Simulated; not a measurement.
Results of a calculation; reference values are marked as such.
Task: These are the eigenvalues of the occupied orbitals of an atom or ion with whole-number occupations (eV). Code: a radial shooting solver on a logarithmic mesh with Libxc functionals. Model: scalar-relativistic Kohn-Sham, PBE, spin-polarised, spherical densities, point nucleus.

orbital  eigenvalue
1s up     -104247.3
1s down   -104247.3
2s up     -19160.63
2s down   -19160.63
2p up     -16136.44
2p down   -16136.43
3s up     -4755.272
3s down   -4755.269
3p up     -3906.122
3p down   -3906.118
3d up     -3120.921
3d down   -3120.917
4s up     -1169.102
4s down   -1169.096
4p up     -891.4060
4p down   -891.3996
4d up     -595.5061
4d down   -595.4987
4f up     -275.7017
4f down   -275.6941
5s up     -245.6495
5s down   -245.6359
5p up     -162.8143
5p down   -162.7970
5d up      -72.3945
5d down    -72.3658
6s up      -38.1517
6s down    -38.0765
6p up      -19.7608
6p down    -19.5894
7s up       -5.5860
7d up       -0.7792

Which element is it, and in what charge state? The configuration may be excited. Open shells, if any, are filled with parallel spins first.

Result: Z = 88, radium, charge 0: Ra in [Rn] 7s1 7d1. The list shows which subshells hold electrons but not how many an open one holds; the 1s level, -3831 hartree, gives Z - s = 87.5 by -(Z - s)^2/2, which with screening and relativity narrows Z to a few neighbours, and the depths of the outer levels then fix element, charge and occupations together.

Timing: the run behind this took 0.43 s of wall time on one thread (processor not recorded).
